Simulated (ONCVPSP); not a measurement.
# Pa (Z = 91) ONCV: all-electron and pseudo phase curves

| Quantity | Value |
| --- | --- |
| Element | Pa |
| Generator | ONCVPSP 4.0.1 |
| Type | optimised norm-conserving Vanderbilt (ONCV) |
| Functional | PBEsol |
| Relativity | scalar-relativistic |
| Frozen core | [Xe] 4f14 5d10 |
| Valence charge | 13 |
| Reference configuration | 5f2 6s2 6p6 6d1 7s1.5 (charge +0.5) |
| Partial waves | 6s+7s: rc 2.50 bohr, ncon 4, nbas 8, qcut 4.5 1/bohr, 3 projectors, debl 1.8 Ha; 6p: rc 2.20 bohr, ncon 4, nbas 7, qcut 3.4 1/bohr, 1 projector; 6d: rc 4.00 bohr, ncon 4, nbas 9, qcut 3.3 1/bohr, 2 projectors, debl 3.1 Ha; 5f: rc 1.95 bohr, ncon 4, nbas 8, qcut 8.6 1/bohr, 2 projectors, debl 3.6 Ha |
| Local potential | polynomial inside 1.55 bohr (lpopt 5, dvloc0 2 Ha) |
| Core correction | Teter function, fcfact 2.75, rcfact 1.05 |

The phase is arctan(r·R′/R) of the radial function R(r), unwrapped; energies in Ha, scanned from -3 to 5 Ha. A pole is an energy at which the radial function vanishes at the test radius. The pseudo phase is shifted by a multiple of π to meet the all-electron one at the reference energy, and phase errors are pseudo minus all-electron; the curves can meet again beyond the range given. Levels narrower than the energy grid can be missing from the lists of poles.

| channel | radius (bohr) | reference energy (Ha) | poles, all-electron | poles, pseudo | unbroken range about the reference energy with phases within 0.05 rad | phase error 1 Ha above the reference energy (rad) |
| --- | --- | --- | --- | --- | --- | --- |
| s | 2.53 | -0.24 | -1.63, 2.67 | -1.63, 2.67, 3.43 | below 3.4 | +0.000 |
| p | 2.23 | -0.93 | -0.08 | -0.18, 1.19 | below 0.0 | -0.056 |
| d | 4.06 | -0.18 | -0.04, 1.40, 3.70 | -0.04, 1.47, 3.78 | below 0.3 | +0.047 |
| f | 1.98 | -0.19 | 0.33 | 0.33 | the whole range | +0.001 |

Note: no bound ghost flagged; GHOST(+) flagged for s at 92.9 eV, d at 196.9 eV.

Phases in the s channel:

```json
{"E (Ha)": "-2.98", "all-electron": "1.300", "pseudo": "1.300"}
{"E (Ha)": "-2.54", "all-electron": "1.212", "pseudo": "1.212"}
{"E (Ha)": "-2.10", "all-electron": "0.720", "pseudo": "0.720"}
{"E (Ha)": "-1.66", "all-electron": "-1.543", "pseudo": "-1.543"}
{"E (Ha)": "-1.22", "all-electron": "-1.760", "pseudo": "-1.760"}
{"E (Ha)": "-0.78", "all-electron": "-1.901", "pseudo": "-1.901"}
{"E (Ha)": "-0.34", "all-electron": "-2.144", "pseudo": "-2.144"}
{"E (Ha)": "0.10", "all-electron": "-2.895", "pseudo": "-2.895"}
{"E (Ha)": "0.54", "all-electron": "-4.030", "pseudo": "-4.030"}
{"E (Ha)": "0.98", "all-electron": "-4.405", "pseudo": "-4.405"}
{"E (Ha)": "1.42", "all-electron": "-4.548", "pseudo": "-4.548"}
{"E (Ha)": "1.86", "all-electron": "-4.625", "pseudo": "-4.625"}
{"E (Ha)": "2.30", "all-electron": "-4.677", "pseudo": "-4.677"}
{"E (Ha)": "2.74", "all-electron": "-4.718", "pseudo": "-4.719"}
{"E (Ha)": "3.18", "all-electron": "-4.757", "pseudo": "-4.759"}
{"E (Ha)": "3.62", "all-electron": "-4.799", "pseudo": "-7.934"}
{"E (Ha)": "4.06", "all-electron": "-4.854", "pseudo": "-7.989"}
{"E (Ha)": "4.50", "all-electron": "-4.947", "pseudo": "-8.077"}
{"E (Ha)": "4.94", "all-electron": "-5.182", "pseudo": "-8.283"}
```

Run time: the ONCVPSP run behind this took 6.9 s of wall time on one thread (processor not recorded).
